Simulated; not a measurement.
Start from `CC(C)N` and change one atom or group to get `CC(C)NB(F)Cl`.

PBE0-D4/def2-TZVP geometries, multiplicity 1. Each molecule was computed in one conformer, which needn't be the lowest.

| property | `CC(C)N` |
| --- | --- |
| HOMO energy (B3LYP/def2-TZVPP) / eV | -6.60 |
| HOMO–LUMO gap (PBE0/def2-TZVPP) / eV | 7.82 |
| size of the dipole moment (PBE/def2-TZVPP) / D | 1.21 |
| LUMO energy (PBE/def2-TZVPP) / eV | 0.19 |
| size of the dipole moment (ωB97M-V/def2-TZVPP) / D | 1.26 |
| LUMO energy (PBE0/def2-TZVPP) / eV | 1.00 |

(1) Give the same properties after the change, and the shifts. (Estimate.)

## Answers

(1) The calculation gave: 
```
                                          property  `CC(C)NB(F)Cl`  shift
               HOMO energy (B3LYP/def2-TZVPP) / eV           -7.59  -0.99
              HOMO–LUMO gap (PBE0/def2-TZVPP) / eV            8.53   0.71
    size of the dipole moment (PBE/def2-TZVPP) / D            2.99   1.78
                 LUMO energy (PBE/def2-TZVPP) / eV           -0.08  -0.27
size of the dipole moment (ωB97M-V/def2-TZVPP) / D            2.98   1.72
                LUMO energy (PBE0/def2-TZVPP) / eV            0.70  -0.30
```

With PBE0 the HOMO falls by 1.01 eV and the LUMO falls by 0.30 eV, so the gap widens by about 0.71 eV. PBE moves the HOMO by -1.13 eV and ωB97M-V by -0.88 eV. Dipoles are sizes alone; their direction can turn.

B3LYP here is the variant with VWN-RPA as its local correlation; programs differ in this.

Positive LUMOs are unbound, so they and the gaps depend on the basis.

Wall-clock times of runs on species here (13 to 15 atoms): PBE0-D4/def2-TZVPP single point (2 runs), 2.2 to 2.3 s each on 2 to 4 threads, plus one NVIDIA H100 GPU for one of the runs; PBE0-D4/def2-TZVP vibrational analysis, 1.7 min on 4 threads. They ran on AMD EPYC 7R13 or Arm Neoverse V2. The hosts and some GPUs were shared, and the program was a development build.
